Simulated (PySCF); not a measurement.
## Core-level binding energies of B(OCMe2)Cl3

B(OCMe2)Cl3, C3H6BCl3O.
Geometry (PBE0-D3(BJ)/def2-SVP, Å), atoms numbered from 1 in this order:
```xyz
14
C3H6BCl3O angstrom
B     -0.2381   -1.1191   -1.7848
O     -0.1882   -0.9747   -0.2110
C      0.0087    0.0191    0.5092
C     -0.0046   -0.2048    1.9746
C      0.2498    1.3708   -0.0311
H      0.9757    0.0857    2.3875
H     -0.7478    0.4631    2.4388
H     -0.2227   -1.2521    2.2118
H     -0.6116    1.6428   -0.6653
H      1.1017    1.3166   -0.7302
H      0.4186    2.1111    0.7581
Cl     1.4128   -0.6052   -2.3985
Cl    -1.5952   -0.0257   -2.3604
Cl    -0.5784   -2.8714   -2.0555
```

Computed with PySCF 2.14.0, delta-SCF UKS SCAN, pcX-2 on the ionised atom, pcseg-1 elsewhere, spin-free X2C. Each binding energy is the total energy of the core-ionised species, with the hole localised on one atom, minus that of the ground state; both are solved self-consistently, so orbital relaxation is included.

Give the core binding energies atom by atom.

| atom(s) | environment | level | binding energy (eV) | 2p1/2 (eV) | count |
| --- | --- | --- | --- | --- | --- |
| B1 | boron bonded to 3 Cl and O | B 1s | 198.90 | – | 1 |
| O2 | oxygen bonded to B and C | O 1s | 540.48 | – | 1 |
| C4/C5 | carbon bonded to C and 3 H | C 1s | 292.53 | – | 2 |
| Cl12/Cl13/Cl14 | chlorine bonded to B | Cl 2p3/2 | 205.40 | 207.05 | 3 |
| Cl12/Cl13/Cl14 | chlorine bonded to B | Cl 1s | 2827.97 | – | 3 |

Give the binding energy of Cl 1s of Cl12/Cl13/Cl14 in hartree and in kJ/mol.

2827.97 eV = 103.9260 Eh = 272858 kJ/mol.

One atom of each set of topologically equivalent atoms was ionised and stands for the set; in this conformer not all members are related by symmetry, and their own values weren't computed. The list is incomplete; no value stands for C 1s of C3 (hole states with ⟨S²⟩ of 1 or more are left out). 2p3/2 and 2p1/2 are the ΔSCF energy of one spin-free 2p hole plus the eigenvalues of a spin–orbit and ligand-field matrix of the shell. 2p1/2 minus 2p3/2 (ligand field included): Cl 1.65 eV. Geometry: PBE0-D3(BJ)/def2-SVP, one conformer, isolated molecule.

Timing: the PySCF run behind this (14 atoms in its input) took 2.3 min of wall time on one thread of AMD EPYC, with a peak memory of 0.75 GiB. The host was shared, so the time is rough.
